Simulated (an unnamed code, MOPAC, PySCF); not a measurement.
Isomers of C2H4S2. Gas-phase values, no solvent. One relaxed conformer stands for each flexible species; it need not be the lowest. Strings in code marks are SMILES.

Quantity: electronic energy of isomers of C2H4S2 relative to `CC(=S)S` (S–C–S–H torsion 0°), in kJ/mol. The restricted reference of `CC(=S)S`, `C=C(S)S`, `CSC=S`, `S/C=C/S` and `S/C=C\S` is unstable towards unrestricted orbitals. Semi-empirical values (MOPAC) are differences of heats of formation.

Level 1: frozen-core CCSD(T)/cc-pVTZ // PBE-D3(BJ)/def2-TZVP (unnamed code)
Level 2: PBE-D3(BJ)/def2-TZVP (PySCF)
Level 3: BP86/6-31G* // PBE-D3(BJ)/def2-TZVP (PySCF)
Level 4: PM3 // PBE-D3(BJ)/def2-TZVP (MOPAC)

| species | level 1 | level 2 | level 3 | level 4 |
|---|---|---|---|---|
| `C1SCS1` | 43.9 | 50.9 | 52.0 | -35.00 |
| `S/C=C/S` (H–S–C–C torsion 180°, C–C–S–H torsion 0°) | 51.0 | 53.6 | 73.1 | -51.5 |
| `C=C(S)S` (S–C–S–H torsion 0°, S–C–S–H torsion 180°) | 50.1 | 54.9 | 80.8 | -36.84 |
| `CSC=S` (C–S–C–S torsion 180°) | 24.72 | 17.77 | 13.40 | 4.40 |
| `S/C=C\S` (H–S–C–C torsion 180°, C–C–S–H torsion -180°) | 45.1 | 46.9 | 69.6 | -39.21 |
